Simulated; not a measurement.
Task: All-electron atom: Pu I in [Rn] 5f6 7s2. Calculated with a radial shooting solver on a logarithmic mesh with Libxc functionals: Dirac Kohn-Sham, SOGGA, spin-unpolarised, spherical densities, finite nucleus; open shells are shared between the two j in proportion to 2j + 1; Fermi nuclear charge, rms radius 5.8948 fm. Some entries of the table are withheld. Estimate them.

orbital,occ.,eigenvalue (eV),r(max) (bohr),<r> (bohr)
1s1/2,2,-121830.1,0.007820,0.01323
2s1/2,2,-22940.86,0.04701,0.05471
2p1/2,2,-22166.49,(1),0.04414
2p3/2,4,-17907.86,(2),0.05464
3s1/2,2,-5829.725,0.1328,0.1426
3p1/2,2,-5470.733,0.1227,0.1337
3p3/2,4,-4484.038,0.1409,0.1525
3d3/2,4,-3908.877,0.1081,0.1313
3d5/2,6,-3710.962,0.1130,0.1369
4s1/2,2,-1502.115,0.2952,0.3093
4p1/2,2,-1338.053,0.2907,0.3070
4p3/2,4,-1077.929,0.3259,0.3441
4d3/2,4,(3),0.3132,0.3399
4d5/2,6,(4),0.3233,0.3508
4f5/2,6,-421.5016,0.2734,0.3380
4f7/2,8,-408.8807,0.2778,0.3433
5s1/2,2,(5),0.6098,0.6402
5p1/2,2,-269.9554,0.6257,0.6640
5p3/2,4,-206.6793,0.6980,0.7436
5d3/2,4,-111.0285,0.7503,0.8282
5d5/2,6,-101.6195,0.7739,0.8564
6s1/2,2,-48.6371,1.296,1.421
6p1/2,2,(6),1.414,1.593
6p3/2,4,(7),1.620,1.856
7s1/2,2,-3.8014,3.498,4.120
5f5/2,2.57143,-2.4378,0.9835,1.411
6d3/2,0,-1.5450,(8),3.465
5f7/2,3.42857,-1.4264,1.004,1.486
7p1/2,0,-1.2875,4.537,5.606
6d5/2,0,-1.1357,(9),3.811
7p3/2,0,-0.7702,5.332,6.709

Result: 
(1) 2p1/2 r(max) (bohr): 0.03331
(2) 2p3/2 r(max) (bohr): 0.04251
(3) 4d3/2 eigenvalue (eV): -815.0350
(4) 4d5/2 eigenvalue (eV): -767.4954
(5) 5s1/2 eigenvalue (eV): -334.9545
(6) 6p1/2 eigenvalue (eV): -29.9019
(7) 6p3/2 eigenvalue (eV): -20.0137
(8) 6d3/2 r(max) (bohr): 2.374
(9) 6d5/2 r(max) (bohr): 2.553

The calculation behind this took 0.3 s of wall time on one thread (processor not recorded).
